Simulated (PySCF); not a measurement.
PySCF was given this input:
```python
from pyscf import gto, scf, mcscf, mrpt
import numpy

mol = gto.Mole()
mol.atom = '''
    O    -0.78925999    0.81095077   -1.36203942
    Si   -0.35781682   -0.06572688   -0.08539671
    F    -0.74336833   -1.59853305   -0.38462310
    F    -1.42529929    0.20765253    1.08649939
    Si    1.82324342    0.34619478    0.42082349
    H    -2.01761268    0.78019549   -1.89370686
    H     2.02891960    1.75634343    0.76517673
    H     2.25437275   -0.46040458    1.56814923
    H     2.69947856    0.01884650   -0.70807027
'''
mol.basis = 'sto-3g'
mol.verbose = 4
mol.build()

mf = scf.RHF(mol)
mf.kernel()
mc = mcscf.CASSCF(mf, 3, 2)
mc.fix_spin_(ss=0.0)
mc.kernel()
occ = numpy.linalg.eigvalsh(mc.fcisolver.make_rdm1(mc.ci, mc.ncas, mc.nelecas))[::-1]
ss = mc.fcisolver.spin_square(mc.ci, mc.ncas, mc.nelecas)[0]
print('natural occupations', occ.round(4), ' <S^2>', round(ss, 4))
e2 = mrpt.NEVPT(mc).kernel()
print('E(NEVPT2) = %.10f' % (mc.e_tot + e2))
```

Q: Estimate the natural occupations of the active orbitals that CASSCF(2,3)+NEVPT2/STO-3G (PySCF) returns for this input.

A: 1.98, 0.02, 0.00

Q: Predict the SCF-reference HOMO energy from CASSCF(2,3)+NEVPT2/STO-3G.

A: -9.03 eV

Q: Predict the SCF-reference Mulliken (on the basis functions themselves) charges in atom order from CASSCF(2,3)+NEVPT2/STO-3G.

A: O1 -0.44, Si2 1.02, F3 -0.35, F4 -0.35, Si5 0.46, H6 0.09, H7 -0.14, H8 -0.14, H9 -0.14

Q: Give the SCF-reference HOMO-LUMO gap at the level CASSCF(2,3)+NEVPT2/STO-3G.

A: 17.26 eV
